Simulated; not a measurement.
Species: Bh+. Configuration: [Rn] 5f14 6d4 7s2 (the NIST ground configuration). All-electron calculation, scalar-relativistic Kohn-Sham, PBE, spin-polarised, spherical densities, finite nucleus; open shells are filled with parallel spins first (spin-orbit coupling, left out, can overturn this in heavy ions); Fermi nuclear charge, rms radius 5.97 fm (estimated from 0.836 A^(1/3) + 0.57 fm). Program: a radial shooting solver on a logarithmic mesh with Libxc functionals.

Normalised radial functions P(r) = r R(r), r in bohr:

| r | 5f up | 7s down |
|---|---|---|
| 0.0005507 | 0.0000 | 0.0304 |
| 0.0007524 | 0.0000 | 0.0360 |
| 0.001028 | 0.0000 | 0.0422 |
| 0.001404 | 0.0000 | 0.0485 |
| 0.001918 | 0.0000 | 0.0544 |
| 0.002621 | 0.0000 | 0.0588 |
| 0.00358 | 0.0000 | 0.0601 |
| 0.004891 | 0.0000 | 0.0561 |
| 0.006682 | 0.0001 | 0.0442 |
| 0.009129 | 0.0003 | 0.0218 |
| 0.01247 | 0.0009 | -0.0113 |
| 0.01704 | 0.0026 | -0.0501 |
| 0.02328 | 0.0075 | -0.0808 |
| 0.0318 | 0.0205 | -0.0808 |
| 0.04344 | 0.0522 | -0.0307 |
| 0.05935 | 0.1218 | 0.0584 |
| 0.08108 | 0.2521 | 0.1192 |
| 0.1108 | 0.4454 | 0.0625 |
| 0.1513 | 0.6319 | -0.0951 |
| 0.2067 | 0.6398 | -0.1566 |
| 0.2824 | 0.2870 | 0.0270 |
| 0.389 | -0.4072 | 0.2250 |
| 0.5314 | -1.0307 | 0.0622 |
| 0.726 | -1.2028 | -0.2813 |
| 0.9918 | -0.9321 | -0.2837 |
| 1.355 | -0.5237 | 0.1398 |
| 1.851 | -0.2156 | 0.5804 |
| 2.529 | -0.0625 | 0.6983 |
| 3.455 | -0.0116 | 0.5040 |
| 4.72 | -0.0012 | 0.2306 |
| 6.448 | -0.0001 | 0.0618 |
| 8.809 | 0.0000 | 0.0082 |

5f up: eigenvalue -45.814 eV, 1 radial node at r = 0.326 bohr, <r> = 0.832 bohr, 90 % of the charge inside 1.28 bohr. 7s down: eigenvalue -13.739 eV, 6 radial nodes at r = 0.0113, 0.0488, 0.126, 0.273, 0.561, 1.24 bohr, <r> = 2.75 bohr, 90 % of the charge inside 4.00 bohr.

Time and hardware: the run behind this took 0.38 s of wall time on one thread (processor not recorded).
